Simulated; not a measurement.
A set of 12 reactions (ligand exchange), with CCSD(T)/CBS values in kJ/mol:

```json
{"reaction": "`C[O][W]([F])([F])([F])([Cl])[O]C` + H–F → `C[O][W]([F])([F])([F])([F])[O]C` + HCl", "ΔE": "-15.3"}
{"reaction": "`C[SiH](N)I` + H₂Te → `C[SiH](N)[TeH]` + HI", "ΔE": "37.5"}
{"reaction": "`O[SiH2]O[SiH2]O` + `[NH2][GaH][OH]` → `[NH2][GaH][O][SiH2]O` + `O[SiH2]O`", "ΔE": "-7.0"}
{"reaction": "`CC(C)O[Si]O` + HCl → `CC(C)O[Si]Cl` + H₂O", "ΔE": "-2.7"}
{"reaction": "`N#[C][GeH]([Cl])[Cl]` + H₂S → `[SH][GeH]([Cl])[Cl]` + `C#N`", "ΔE": "-41.8"}
{"reaction": "`C[NH][Ga]([NH2])[F]` + HCl → `[NH2][Ga]([F])[Cl]` + CH₃NH₂", "ΔE": "-75.1"}
{"reaction": "`N[CH]([SiH3])[SnH3]` + `[OH][Mg][O][SiH3]` → `[SiH3][O][Mg][O][SiH3]` + `N[CH2][SnH3]`", "ΔE": "-129.1"}
{"reaction": "`[OH][Ge]([OH])([F])[SiH3]` + H–F → `[OH][Ge]([OH])([F])[F]` + SiH₄", "ΔE": "-40.7"}
{"reaction": "`C[NH][Ga]([NH2])[F]` + CH₃OH → `C[O][Ga]([NH2])[F]` + CH₃NH₂", "ΔE": "-13.4"}
{"reaction": "`C[N](C)[Ge][NH2]` + `CNC` → `C[N](C)[Ge][N](C)C` + NH₃", "ΔE": "2.8"}
{"reaction": "`F[CH2][GaH][SiH3]` + H₂S → `[SiH3][GaH][SH]` + `CF`", "ΔE": "-137.9"}
{"reaction": "`N[SiH2]OCF` + `N[SiH](O)F` → `N[SiH2]O[SiH](N)F` + `OCF`", "ΔE": "-24.2"}
```

Calculated with an electronic-structure code (gas phase, PBE0-D4/def2-TZVP geometries, no zero-point term in ΔE). CBS: MP2 limit from def2 TZ/QZ plus the TZ coupled-cluster correction, frozen cores. This one scheme is used for every species. DFT in def2-TZVPP. B3LYP here is the variant with VWN-RPA as its local correlation; programs differ in this. Elements past krypton have def2 core potentials. For Ga, Ge, I, Mg, Sn, Te, W outer-core shells are correlated without core-valence functions, which leaves a few kJ/mol of doubt a bond. Scalar relativity is left out up to krypton. One conformer a species, not always the lowest.

**Question.** Give the mean, mean absolute and largest difference (level minus CCSD(T)/CBS, kJ/mol) for: PBE0-D4, B3LYP-D4, PBE, PBE0, B3LYP, MP2/def2-TZVPP, SCS-MP2/def2-TZVPP, CCSD/def2-TZVPP, CCSD(T)/def2-TZVPP, HF/def2-QZVPP, MP2/def2-QZVPP, HF/CBS(def2), MP2/CBS(def2), CCSD/CBS(def2). (Best estimate.)

**Answer.** The program gave:
```
             level  mean  mean absolute  largest
           PBE0-D4  -0.5            3.9     11.5
          B3LYP-D4  -1.9            2.9    -10.7
               PBE   0.6            5.8     13.7
              PBE0  -0.5            4.3    -11.6
             B3LYP  -2.0            6.9    -21.0
    MP2/def2-TZVPP  -0.7            4.0    -12.2
SCS-MP2/def2-TZVPP  -1.7            4.6    -19.6
   CCSD/def2-TZVPP  -1.5            5.1    -14.6
CCSD(T)/def2-TZVPP  -1.0            3.6    -11.8
     HF/def2-QZVPP  -7.5           16.6    -41.8
    MP2/def2-QZVPP  -0.2            2.7     12.1
      HF/CBS(def2)  -7.5           16.6    -42.0
     MP2/CBS(def2)   0.3            2.9     15.0
    CCSD/CBS(def2)  -0.5            2.1     -6.4
```

The largest T1 diagnostic in the set is 0.021, for `C[O][W]([F])([F])([F])([Cl])[O]C` (customary mark 0.02).

CCSD(T)/CBS is a level of theory with its own doubt, and the functionals carry their triple-zeta basis error, so these figures describe this set and don't rank the functionals.

Wall-clock times of runs on species here (2 to 19 atoms): PBE0-D4/def2-TZVPP single point (42 runs), 0.15 to 15 s each on 2 to 5 threads, plus one NVIDIA H100 GPU for 4 of the runs; B3LYP-D4/def2-TZVPP single point (42 runs), 0.25 to 12 s each on 2 to 5 threads, plus one NVIDIA H100 GPU for 4 of the runs; CCSD(T)/def2-QZVPP single point (13 runs), 0.75 to 87 s each on 2 threads, plus one NVIDIA H100 GPU for 2 of the runs; PBE0-D4/def2-TZVP relaxation (42 runs), 0.6 s to 1.9 min each on 2 to 5 threads, plus one NVIDIA H100 GPU for 6 of the runs; CCSD(T)/def2-TZVPP single point (42 runs), 0.25 s to 19 min each on 2 to 5 threads, plus one NVIDIA H100 GPU for 7 of the runs; PBE0-D4/def2-TZVP vibrational analysis (37 runs), 0.8 s to 4.8 min each on 2 to 5 threads, plus one NVIDIA H100 GPU for 3 of the runs. They ran on various AMD EPYC, Arm Neoverse and Intel Xeon processors (where recorded). Some hosts and some GPUs were shared, so the times are rough. The program was a development build.
